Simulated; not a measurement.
Tm II, 68 electrons, occupied as [Kr] 4d10 4f13 5s1.75 5p6 6s1 5d0.25 (fractional occupations, a model configuration). Method: scalar-relativistic Kohn-Sham, PBE, spin-unpolarised, spherical densities, point nucleus; computed with a radial shooting solver on a logarithmic mesh with Libxc functionals.

Local quantities along the radius. ELF = 1/(1 + alpha^2) is the electron localisation function; alpha = (tau - tau_W)/tau_unif compares the Pauli kinetic energy density with that of the uniform gas; s = |grad rho|/(2 (3 pi^2)^(1/3) rho^(4/3)) is the reduced gradient. tau is taken from the large components.

| r (bohr) | ELF | alpha | s |
|---|---|---|---|
| 0.002198 | 0.999 | 0.02899 | 0.6301 |
| 0.003003 | 0.999 | 0.03427 | 0.5876 |
| 0.004135 | 0.998 | 0.04375 | 0.5677 |
| 0.005649 | 0.996 | 0.06078 | 0.5702 |
| 0.007779 | 0.991 | 0.09594 | 0.5959 |
| 0.01063 | 0.971 | 0.1729 | 0.6437 |
| 0.01464 | 0.880 | 0.3700 | 0.7050 |
| 0.01999 | 0.592 | 0.8293 | 0.7162 |
| 0.02732 | 0.339 | 1.398 | 0.5485 |
| 0.03762 | 0.440 | 1.128 | 0.3095 |
| 0.05139 | 0.698 | 0.6571 | 0.3078 |
| 0.07077 | 0.703 | 0.6508 | 0.4425 |
| 0.09669 | 0.402 | 1.219 | 0.4576 |
| 0.1332 | 0.446 | 1.115 | 0.2239 |
| 0.1819 | 0.725 | 0.6156 | 0.3201 |
| 0.2485 | 0.514 | 0.9717 | 0.5575 |
| 0.3422 | 0.287 | 1.575 | 0.2379 |
| 0.4675 | 0.691 | 0.6692 | 0.2456 |
| 0.6439 | 0.604 | 0.8104 | 0.5074 |
| 0.8796 | 0.338 | 1.401 | 0.5772 |
| 1.211 | 0.479 | 1.042 | 0.5457 |
| 1.655 | 0.512 | 0.9769 | 0.8575 |
| 2.261 | 0.187 | 2.082 | 1.352 |
| 3.113 | 0.090 | 3.179 | 1.409 |
| 4.253 | 0.300 | 1.529 | 1.930 |
| 5.858 | 0.275 | 1.623 | 4.339 |
| 8.002 | 0.018 | 7.359 | 13.44 |

On this mesh the ELF has minima near r = 0.027, 0.11, 0.29, 0.88, 3.1 bohr, which separate the shells, and maxima near 0.060 (0.74), 0.18 (0.73), 0.55 (0.70), 1.4 (0.55), 5.0 (0.37).

Cost: the run behind this took 0.26 s of wall time on one thread (processor not recorded).
